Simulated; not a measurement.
Isolated molecules relaxed with PBE0-D4/def2-TZVP; ΔE leaves out vibrations. CCSD(T)/CBS is the MP2 limit (def2-TZVPP, def2-QZVPP) plus CCSD(T) − MP2 in def2-TZVPP, frozen cores. Functionals use def2-TZVPP. One conformer a species, not always the lowest.

Reaction (isomerisation): `OC1C[SiH2][SiH2]1` → `COC1[SiH2][SiH2]1`

`OC1C[SiH2][SiH2]1`:

```xyz
13

O    -1.954   -1.057    0.182
C    -0.842   -0.211    0.400
C     0.462   -1.022    0.408
Si    1.685    0.391    0.040
Si   -0.313    1.139   -0.881
H    -2.751   -0.522    0.163
H    -0.928    0.295    1.376
H     0.598   -1.637    1.299
H     0.464   -1.687   -0.464
H     2.873    0.036   -0.778
H     2.130    1.113    1.263
H    -0.526    0.661   -2.276
H    -0.897    2.501   -0.732
```

`COC1[SiH2][SiH2]1`:

Cartesian coordinates in Å:
```
C 0.126 1.927 0.820
O 0.885 0.765 0.613
C 0.368 -0.038 -0.401
Si -1.252 -1.070 -0.274
Si 0.844 -1.866 -0.586
H 0.109 2.561 -0.076
H -0.911 1.679 1.088
H 0.589 2.478 1.640
H 0.390 0.440 -1.394
H -2.310 -0.847 -1.289
H -1.782 -1.268 1.097
H 1.492 -2.279 -1.854
H 1.454 -2.482 0.615
```

| level | ΔE (kJ/mol) | difference from CCSD(T)/CBS |
| --- | --- | --- |
| LDA (SPW92) | 114.7 | -9.0 |
| PBE-D4 | 112.1 | -11.6 |
| CAM-B3LYP-D4 | 115.5 | -8.2 |
| r2SCAN | 113.1 | -10.6 |
| CAM-B3LYP | 114.1 | -9.6 |
| CCSD(T)/def2-SVP | 112.4 | -11.3 |
| HF/def2-TZVPP | 119.2 | -4.5 |
| CCSD/def2-TZVPP | 122.9 | -0.8 |
| CCSD(T)/def2-TZVPP | 121.4 | -2.3 |
| CCSD/CBS(def2) | 125.2 | 1.5 |
| CCSD(T)/CBS | 123.7 | 0 |

Task: What do rigid-rotor, harmonic-oscillator terms from PBE0-D4/def2-TZVP frequencies (298.15 K, 1 bar) make of the CCSD(T)/CBS value? (Estimate.)

Result: the program gave: ΔZPE = -2.9 kJ/mol, ΔH = +122.2 kJ/mol, ΔS = 13 J/(mol·K), ΔG = +118.4 kJ/mol.

Largest T1 diagnostic among the species: 0.013.

From PBE to PBE0 (25 % exact exchange), in def2-TZVPP and without D4, ΔE moves by +8.4 kJ/mol. Leaving LDA and LC-ωPBE aside and taking each functional with its dispersion term where it has one, the values, not all of them listed here, spread over 21.8 kJ/mol, from BLYP-D4 to PBE-QIDH. LDA lies +4.4 kJ/mol from PBE without D4.

CCSD(T)/CBS has its own doubt, a few kJ/mol and more with outer-core shells, so smaller differences from it don't rank the levels.

Wall times of runs on species here (13 atoms): BLYP-D4/def2-TZVPP single point (2 runs), 2.4 to 3.5 s each; LC-wPBE/def2-TZVPP single point (2 runs), 3.8 to 4.6 s each; CAM-B3LYP-D4/def2-TZVPP single point (2 runs), 4.8 to 6.5 s each; B3LYP-D4/def2-TZVPP single point (2 runs), 6 to 11 s each; PBE0-D4/def2-TZVP relaxation (2 runs), 33 to 43 s each; PBE0-D4/def2-TZVP vibrational analysis (2 runs), 3 to 5.2 min each. They ran on 4 threads of Intel Xeon 6975P-C (where recorded). Some hosts were shared with other jobs. The program was a development build.
